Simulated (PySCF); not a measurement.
C₂H₅O₂, SMILES [OH+]=C(C)O, charge +1.

Geometry optimised at B3LYP-D3(BJ)/def2-SVP. The isomer is the one that the SMILES or the coordinates give; other isomers of the formula were not compared. Other conformers were not sampled.

Two levels are set side by side: TDA-PBE/def2-SVPD (PySCF) and TDA-CAM-B3LYP/def2-SVPD (PySCF). Vertical, same geometry. The lowest singlet is HOMO−1→LUMO 90 % with PBE and HOMO−1→LUMO 62 %, HOMO−3→LUMO 14 %, HOMO−2→LUMO 13 % with the other functional; states are paired by order. Differences are taken from unrounded values.

```csv
quantity,TDA-CAM-B3LYP
lowest singlet excitation (eV),8.07
lowest triplet excitation (TDA) (eV),6.67
first bright state (f over 0.05) (eV),9.03
its oscillator strength,0.24
```

### Question
What does TDA-PBE give, and how far is it from TDA-CAM-B3LYP? (The exact figures need the calculation; the answer reports its results.)

### Answer

```
quantity                               TDA-PBE  TDA-PBE minus TDA-CAM-B3LYP
-------------------------------------  -------  ---------------------------
lowest singlet excitation (eV)            7.17                        -0.90
lowest triplet excitation (TDA) (eV)      6.31                        -0.35
first bright state (f over 0.05) (eV)     8.11                        -0.92
its oscillator strength                   0.21                        -0.03
```

A lower first singlet is the usual sign of a functional without exact exchange. Differences between two approximate levels are no errors against the true value.

Rough cost on one machine, each run with all the roots and properties that it gave: TDA-CAM-B3LYP against TDA-PBE about 5 times.
